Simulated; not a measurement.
Results of a calculation; reference values are marked as such.
Neutral dubnium inside a hard spherical wall (all orbitals vanish at R), configuration held at [Rn] 5f14 6d3 7s2 and not refilled when levels cross. Level of theory: scalar-relativistic Kohn-Sham, r2SCAN, spin-polarised, spherical densities, finite nucleus; open shells are filled with parallel spins first (spin-orbit coupling, left out, can overturn this in heavy ions); meta-GGA in the generalised Kohn-Sham scheme; Fermi nuclear charge, rms radius 5.96 fm (estimated from 0.836 A^(1/3) + 0.57 fm) (a radial shooting solver on a logarithmic mesh with Libxc functionals). Eigenvalues in eV for spin up, with the zero of energy where the potential of the charges vanishes at infinity; a dash marks a level that is unbound or too diffuse for the functional's potential to be trusted. A positive occupied level is held by the wall or, in an anion where self-interaction has pushed it up, behind a barrier. The pressure on the wall is -dE/dV.

R (bohr) = free: E (hartree) -39453.1634; kinetic (hartree) 49661.843; e(6p) -38.346; e(5f) -23.826; e(7s) -7.178; e(6d) -3.619; e(7p, empty) -1.159; e(7d, empty) -; pressure (GPa) 0
R (bohr) = 20: E (hartree) -39453.1634; kinetic (hartree) 49661.843; e(6p) -38.346; e(5f) -23.826; e(7s) -7.178; e(6d) -3.619; e(7p, empty) -1.159; e(7d, empty) -; pressure (GPa) < 0.0001
R (bohr) = 15: E (hartree) -39453.1633; kinetic (hartree) 49661.843; e(6p) -38.346; e(5f) -23.825; e(7s) -7.178; e(6d) -3.619; e(7p, empty) -1.153; e(7d, empty) 1.534; pressure (GPa) < 0.0001
R (bohr) = 12: E (hartree) -39453.1633; kinetic (hartree) 49661.844; e(6p) -38.341; e(5f) -23.820; e(7s) -7.174; e(6d) -3.615; e(7p, empty) -1.118; e(7d, empty) 2.317; pressure (GPa) 0.000825
R (bohr) = 10: E (hartree) -39453.1629; kinetic (hartree) 49661.848; e(6p) -38.306; e(5f) -23.784; e(7s) -7.149; e(6d) -3.585; e(7p, empty) -1.003; e(7d, empty) 3.417; pressure (GPa) 0.0129
R (bohr) = 8: E (hartree) -39453.1583; kinetic (hartree) 49661.890; e(6p) -38.075; e(5f) -23.545; e(7s) -6.978; e(6d) -3.385; e(7p, empty) -0.507; e(7d, empty) 5.856; pressure (GPa) 0.223
R (bohr) = 7: E (hartree) -39453.1465; kinetic (hartree) 49661.980; e(6p) -37.675; e(5f) -23.127; e(7s) -6.663; e(6d) -3.038; e(7p, empty) 0.229; e(7d, empty) 8.297; pressure (GPa) 0.972
R (bohr) = 5: E (hartree) -39452.9709; kinetic (hartree) 49662.953; e(6p) -34.805; e(5f) -20.040; e(7s) -3.717; e(6d) -0.326; e(7p, empty) 6.002; e(7d, empty) 21.316; pressure (GPa) 22.4
R (bohr) = 3.5: E (hartree) -39451.7512; kinetic (hartree) 49668.349; e(6p) -27.115; e(5f) -11.255; e(7s) 10.220; e(6d) 9.155; e(7p, empty) 29.460; e(7d, empty) 59.531; pressure (GPa) 398
R (bohr) = 3: E (hartree) -39450.0587; kinetic (hartree) 49675.637; e(6p) -20.675; e(5f) -3.874; e(7s) 26.031; e(6d) 18.370; e(7p, empty) 53.284; e(7d, empty) 92.758; pressure (GPa) 1360

Time and hardware: 10 timed runs behind this needed 0.41 to 0.5 s of wall time each (median 0.46 s), on one thread (processor not recorded).
